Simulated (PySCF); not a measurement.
This PySCF input asks for the NMR shieldings of `C[O+]([SiH3])[BH2-]C[SiH3]`, C₂H₁₃BOSi₂; the geometry comes from GFN2-xTB.

```python
import basis_set_exchange as bse
import numpy as np
from pyscf import gto, dft
from pyscf.prop import nmr

atoms = """
C    -1.570780   -0.874896   -0.553178
O    -1.019389    0.241687    0.100919
Si   -1.225416    1.837968   -0.296635
B    -0.088422   -0.136231    1.412117
C     1.202142   -0.976033    0.903499
Si    2.193957   -0.233633   -0.520838
H    -2.151819   -1.456343    0.165655
H    -0.767126   -1.498788   -0.946379
H    -2.216503   -0.559095   -1.372588
H    -2.035669    1.769013   -1.517990
H    -1.983590    2.467859    0.779866
H     0.085354    2.413519   -0.550780
H    -0.833533   -0.748949    2.113203
H     0.186830    0.940495    1.844456
H     1.873699   -1.071014    1.760336
H     0.929011   -2.004079    0.644683
H     3.348174   -1.081321   -0.853933
H     1.378476   -0.136157   -1.750154
H     2.684803    1.115247   -0.216081
"""
names = dict.fromkeys(["C", "O", "Si", "B", "H"], "pcSseg-1")
basis = {el: gto.basis.parse(bse.get_basis(n, elements=[el], fmt="nwchem")) for el, n in names.items()}
mol = gto.M(atom=atoms, basis=basis, charge=0, verbose=0)
mf = dft.RKS(mol, xc="PBE0")
mf.grids.level = 2
mf.grids.alignment = dft.numint.BLKSIZE   # the property module wants whole blocks of grid points
mf.conv_tol = 1e-9
mf.kernel()

calc = nmr.RKS(mf)   # GIAO
C = mf.mo_coeff
Co = C[:, mf.mo_occ > 0]
resp = mf.gen_response(singlet=True, hermi=2)
def vind(x):   # induced exchange potential for any number of trial vectors
    d = np.einsum("pi,xij,qj->xpq", C, 2 * x.reshape(-1, C.shape[1], Co.shape[1]), Co, optimize=True)
    return np.einsum("xpq,pi,qj->xij", resp(d - d.transpose(0, 2, 1)), C, Co, optimize=True).ravel()
mo1, _ = nmr.rhf.solve_mo1(calc, with_cphf=vind)
sigma = calc.kernel(mo1)
for i, s in enumerate(sigma):   # ppm
    print("%2d %-2s %9.2f" % (i, mol.atom_pure_symbol(i), np.trace(s) / 3))
```

Q: Give the expected output.

A: 
```
 0 C     125.94
 1 O     351.67
 2 Si    365.30
 3 B      97.05
 4 C     191.12
 5 Si    427.11
 6 H      27.99
 7 H      27.58
 8 H      28.15
 9 H      26.97
10 H      26.66
11 H      26.55
12 H      28.20
13 H      28.31
14 H      31.89
15 H      31.43
16 H      27.70
17 H      27.97
18 H      27.83
```

These numbers come from an equivalent density-fitted implementation of the same equations, which agrees with the script to about 0.01 ppm for H and up to a few tenths of a ppm for heavy atoms, so last digits may differ.

Size and cost of the density-fitted run: 181 basis functions, 79 s wall time on 1 thread of an Intel Xeon, shared host; peak memory 0.83 GiB.
